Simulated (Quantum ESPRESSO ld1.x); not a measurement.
Results of a calculation; reference values are marked as such.
The neptunium ion Np22+, 71 electrons, occupied as [Xe] 4f14 5d3. Code: ld1.x of Quantum ESPRESSO 7.5. Model: Dirac Kohn-Sham, LDA (Slater exchange, Perdew-Zunger correlation), spin-unpolarised, spherical densities, point nucleus; open shells are shared between the two j in proportion to 2j + 1.

Radial electron density D(r) = 4 pi r^2 rho(r):

```
   r/bohr * D(r) (the largest magnitude, 180, reaches the edge; | marks zero)
0.0006232 |   *
0.0008246 |     *
 0.001091 |       *
 0.001444 |           *
  0.00191 |               *
 0.002527 |                     *
 0.003344 |                            *
 0.004424 |                                  *
 0.005854 |                                        *
 0.007746 |                                           *
  0.01025 |                                           *
  0.01356 |                                        *
  0.01794 |                                      *
  0.02393 |                                         *
  0.03166 |                                                  *
  0.04189 |                                                      *
  0.05543 |                                                 *
  0.07334 |                                           *
  0.09704 |                                                 *
   0.1284 |                                                   *
   0.1699 |                                     *
   0.2248 |                                 *
   0.2974 |                                     *
   0.3935 |                         *
   0.5207 |            *
   0.6945 |       *
   0.9189 |  *
    1.216 |*
    1.609 *
    2.128 *
```

D(r) has 4 maxima, at r = 0.00866, 0.0412, 0.117, 0.288 bohr, and minima at 0.0178, 0.0733, 0.208 bohr, inside which lie 2.08, 10.91, 30.35 electrons.

Cost: the run behind this took 0.8 s of wall time on one thread (processor not recorded).
